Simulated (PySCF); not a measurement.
The vertical singlet excitations below were computed for one of the candidates. Theory: TDDFT CAM-B3LYP/def2-SVPD, vertical, gas phase, core orbitals frozen in the response (PySCF 2.14.0, density-fitted response routines). Geometries: PBE0-D3(BJ)/def2-SVP, one conformer each.

| state | ν̃ (cm⁻¹) | f | main configurations (H = HOMO, L = LUMO) |
| --- | --- | --- | --- |
| S1 | 60630 | 0.380 | H→L (96%) |
| S2 | 61890 | 0.029 | H→L+1 (92%) |
| S3 | 64870 | 0.0003 | H-1→L (94%) |
| S4 | 67330 | 0.0000 | H→L+2 (85%) |
| S5 | 73500 | 0.0025 | H-2→L (76%), H-4→L (9%) |
| S6 | 73880 | 0.0090 | H→L+3 (78%) |
| S7 | 76640 | 0.0065 | H→L+4 (51%), H→L+6 (25%) |
| S8 | 78450 | 0.0039 | H-1→L+1 (48%), H-1→L+2 (40%) |
| S9 | 81220 | 0.0056 | H→L+6 (41%), H→L+4 (25%), H→L+5 (11%) |
| S10 | 81270 | 0.0046 | H→L+5 (70%) |

Triplets computed (Tamm–Dancoff): 4.37, 7.46, 7.66, 8.16 eV.

Task: Which candidate is it?
A. `C[C@@H]1[SiH2][C@@H]1F`
B. `C[C@@H]1[SiH2][C@H]1F`
C. `C(/F)=C/C(F)F`
D. `C/C([SiH3])=C/F`
E. `C=C[SiH2]CF`

Result: C. Its S1, at 7.52 eV, is the highest among the candidates; the nearest of the others has S1 at 6.74 eV. S1 is HOMO→LUMO (96%). Löwdin shares by element: HOMO carbon 70% or more, fluorine 16% or more; LUMO carbon 65% or more, fluorine 8% or more, hydrogen 6% or more (atoms not listed hold the other 21%). At the same level the other candidates give, for their lowest levels:
- `C[C@@H]1[SiH2][C@H]1F`: 6.25 eV (f 0.090); 6.37 eV (f 0.110); 6.59 eV (f 0.005); 6.87 eV (f 0.001); 7.02 eV (f 0.015); T1 4.85 eV; HOMO -8.22, LUMO 0.94 eV
- `C/C([SiH3])=C/F`: 6.70 eV (f 0.245); 6.96 eV (f 0.001); 7.26 eV (f 0.001); 7.40 eV (f 0.004); 7.68 eV (f 0.003); T1 4.08 eV; HOMO -8.72, LUMO 0.82 eV
- `C=C[SiH2]CF`: 6.74 eV (f 0.007); 7.09 eV (f 0.425); 7.60 eV (f 0.026); 7.79 eV (f 0.037); 7.93 eV (f 0.013); T1 4.21 eV; HOMO -9.30, LUMO 0.52 eV
- `C[C@@H]1[SiH2][C@@H]1F`: 6.01 eV (f 0.002); 6.24 eV (f 0.186); 6.45 eV (f 0.003); 6.83 eV (f 0.013); 6.98 eV (f 0.020); T1 4.78 eV; HOMO -8.11, LUMO 0.96 eV

Conformer computed: `[F:1]/[CH:2]=[CH:3]\[CH:4]([F:5])[F:6]`: C2–C3–C4–F5 -121°.

Time and hardware: 5 timed runs behind this (TDDFT CAM-B3LYP/def2-SVPD; inputs of 9 to 12 atoms) took 32 to 63 s of wall time each (median 45 s), on one thread of Arm Neoverse N1 (where recorded). Some hosts were shared with other jobs, which can slow a run.
